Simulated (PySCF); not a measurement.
`[SiH3]C([SiH3])[SiH2]C(F)(F)F`. Method: PBE0-D3(BJ)/def2-SVP geometry optimisation, gas phase (PySCF 2.14.0).

```
atom  x, y, z in Å
F1    -2.7626    0.5154    0.3873
C2    -2.4257   -0.5339   -0.3854
F3    -2.5027   -0.1189   -1.6604
F4    -3.3686   -1.4698   -0.2119
Si5   -0.6553   -1.1929    0.0315
C6     0.6155    0.1214   -0.3631
Si7    0.2459    1.8204    0.3940
Si8    2.3585   -0.4458    0.1011
H9    -0.6616   -1.5505    1.4784
H10   -0.4680   -2.4115   -0.8066
H11    0.6080    0.2433   -1.4629
H12   -0.1408    1.6560    1.8271
H13   -0.8502    2.5024   -0.3509
H14    1.4769    2.6674    0.3285
H15    3.3674    0.5028   -0.4570
H16    2.4944   -0.4812    1.5893
H17    2.6276   -1.8167   -0.4335
```

Task: What is the longest distance between nuclei?

Result: F4···H15, 7.02 Å; the next longest distance is 6.39 Å.

Task: How far are the heavy atoms from their best plane (unweighted least squares)?

Result: 0.565 Å rms; F1 0.62, C2 0.01, F3 1.30, F4 0.43, Si5 0.38, C6 0.34, Si7 0.14, Si8 0.06 Å (magnitudes).

Task: Work out the bond lengths Si5–H9, Si7–H13, Si7–H14, Si8–H15 in pm.

Result: For Si5–H9 the difference vector is (-0.0063, -0.3576, 1.4469) Å, of length 1.4904 Å. Si5–H9 149.0; Si7–H13 149.0; Si7–H14 149.6; Si8–H15 149.3 pm.

Task: What are the angles F3–C2–F4, C6–Si5–H10, C6–Si7–H14, H16–Si8–H17?

Result: From the scalar product of the two bond vectors; for F3–C2–F4 it is -0.5370 Å² over 1.3430 × 1.3398 Å², cos θ = -0.2984. F3–C2–F4 107.4°; C6–Si5–H10 111.7°; C6–Si7–H14 109.2°; H16–Si8–H17 108.5°.

Task: Give the dihedral angles H11–C6–Si8–H15, Si5–C6–Si8–H15, H11–C6–Si7–H12, C2–Si5–C6–H11, F3–C2–Si5–C6.

Result: H11–C6–Si8–H15 54° (synclinal); Si5–C6–Si8–H15 169° (antiperiplanar); H11–C6–Si7–H12 164° (antiperiplanar); C2–Si5–C6–H11 -67° (synclinal); F3–C2–Si5–C6 55° (synclinal). Dihedral signs follow IUPAC: positive where, seen along the central bond, the front bond turns clockwise onto the rear one.

Task: How far apart are these pairs, which share no bond: F1···F3, F1···H14, C2···H15, F3···H9, F3···H10, F4···H17, Si7···Si8?

Result: F1···F3 2.159 Å (2 bonds apart); F1···H14 4.755 Å (5 bonds apart); C2···H15 5.886 Å (4 bonds apart); F3···H9 3.910 Å (3 bonds apart); F3···H10 3.182 Å (3 bonds apart); F4···H17 6.010 Å (5 bonds apart); Si7···Si8 3.112 Å (2 bonds apart).

Task: What is the repulsion energy of the bare nuclei, Σ ZA·ZB/RAB?

Result: 663.36 Eh over 136 pairs, with full nuclear charges and distances in bohr; the largest single term is 33.40 Eh (Si5 with Si8).

Task: Where is the centre of mass (commonest isotopes), and what is the radius of gyration?

Result: Mass 173.996 u; centre at (-0.705, -0.109, -0.119) Å; Rg = √(Σ m r²/M) = 2.341 Å. As Ia + Ib + Ic = 2 Σ m r², the three principal moments sum to 1907.5 u·Å².

Task: Write the matrix of distances between heavy atoms (Å, lower triangle).

Result: 
```
F1    0.000
C2    1.346  0.000
F3    2.159  1.343  0.000
F4    2.160  1.340  2.162  0.000
Si5   2.736  1.935  2.726  2.738  0.000
C6    3.483  3.111  3.386  4.293  1.870  0.000
Si7   3.279  3.645  3.942  4.925  3.166  1.896  0.000
Si8   5.218  4.810  5.181  5.826  3.106  1.891  3.112  0.000
```

Stationary, but not proved a minimum. One conformer, not necessarily the lowest.

The run took 4.6 min of wall time on Arm Neoverse N1, one thread, shared host with 64 logical CPUs at a one-minute load of 57, and the process peaked at 0.71 GiB of memory. These figures are those of the optimisation.
